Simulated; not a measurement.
Input (r2SCAN/def2-TZVPD):

Input:
```yaml
crystal:
  periodic: [false, false, false]
  atoms:
    - {symbol: Sb, position_ang: [0.02790645, 0.01345213, 0.88671510]}
    - {symbol: Br, position_ang: [0.85130968, -1.68236795, -0.64809325]}
    - {symbol: Br, position_ang: [-0.89197336, 1.66276628, -0.64397732]}
basis:
  gaussian:
    orbitals: def2-TZVPD
hamiltonian:
  xc: {name: r2SCAN}
total_charge: 1
output: {forces: true}
```

Output:

```
Functional definition: r2SCAN
integrals: 0.12 GiB planned
1253 factors; their error is unknown
mean field: 0.70 GiB planned
mean field evaluation 1: about -146622.7263 eV, gradient 3.3e1 eV
mean field evaluation 2: about -146600.9561 eV, gradient 9.0e1 eV
mean field evaluation 4: about -146626.1019 eV, gradient 6.3e0 eV
mean field evaluation 8: about -146626.2038 eV, gradient 2.1e-1 eV
mean field evaluation 16: about -146626.2039 eV, gradient 8.8e-6 eV
mean field -146626.20387522 eV, -5388.4136056037 hartree, gradient 7.8e-6 eV, S^2 0.000000; 0 other end points of the search recorded, 0 dependent functions left out
the calculation of the forces begins
reference -146626.20388944 eV, -5388.4136061263 hartree; 46, 46 occupied and 124, 124 virtual orbitals, 1253 factors
Total energy: -146626.20388944 eV, -5388.4136061263 hartree
Atom 0 at     0.027906     0.013452     0.886715 Å, force    -0.008727    -0.004207    -0.277293 eV/Å
Atom 1 at     0.851310    -1.682368    -0.648093 Å, force    -0.077519     0.159226     0.138840 eV/Å
Atom 2 at    -0.891973     1.662766    -0.643977 Å, force     0.086246    -0.155019     0.138453 eV/Å
Dipole moment:     0.015798     0.007615     0.501976 e Å
```
